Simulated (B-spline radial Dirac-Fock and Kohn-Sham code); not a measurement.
**Cross section and asymmetry of the 6d5/2 subshell of Ra⁺**

System: the Ra⁺ ion, configuration [Rn] 6d1 (an excited configuration). The computed 6d5/2 threshold is 7.73 eV; without correlation, outer thresholds are uncertain by 1 to 2 eV. With an open shell the threshold is an average over the terms of the final ion.

Input of the calculation (task.json; shells as n, l, electrons):

```json
{"items": [{
  "Z": 88,
  "q": 1,
  "cfg": [[1, 0, 2], [2, 0, 2], [2, 1, 6], [3, 0, 2], [3, 1, 6], [3, 2, 10], [4, 0, 2], [4, 1, 6], [4, 2, 10], [4, 3, 14], [5, 0, 2], [5, 1, 6], [5, 2, 10], [6, 0, 2], [6, 1, 6], [6, 2, 1]],
  "A": 226,
  "rrms": 5.7211,
  "do": ["binding", "quiet", "photo", "scan"],
  "hv": [40.3, 337.0, 487.0, 600, 800, 1950.0, 2020.0, 2090.0, 2660.0, 5414.7, 6000, 17479.3, 22162.9, 25600.0, 40000, 100000]
}]}
```

Launch: `python xray_run.py task.json out`

These are calculated numbers from a B-spline atomic structure program; the model is a relativistic central-field model (Hartree-Slater potential of the initial state, Latter tail, multipole expansion of the photon field, Dirac-Fock thresholds). Interchannel coupling and autoionising resonances are not included, so magnitudes near threshold are approximate.

```tsv
kinetic energy (eV)	σ (Mb)	β
1.5	3.91	0.43
1.9	3.67	0.43
2.3	3.40	0.43
2.9	3.10	0.43
3.7	2.78	0.44
4.6	2.45	0.45
5.7	2.10	0.48
7.2	1.77	0.51
9.0	1.45	0.56
11.2	1.16	0.63
14.0	0.890	0.72
17.5	0.657	0.83
21.9	0.460	0.96
27.4	0.304	1.12
34.2	0.187	1.29
42.8	0.107	1.48
53.5	0.0572	1.67
66.9	0.0287	1.85
83.7	0.0134	1.98
104.7	0.00590	1.95
130.9	0.00263	1.51
163.6	0.00138	0.53
204.6	0.000986	-0.34
255.8	0.000900	-0.45
319.9	0.000879	-0.13
400.0	0.000831	0.25
```

The cross section shows no minimum in this range. It is largest at the lowest energy, 3.91 Mb. β ranges from -0.45 (at 255.8 eV) to 1.98.
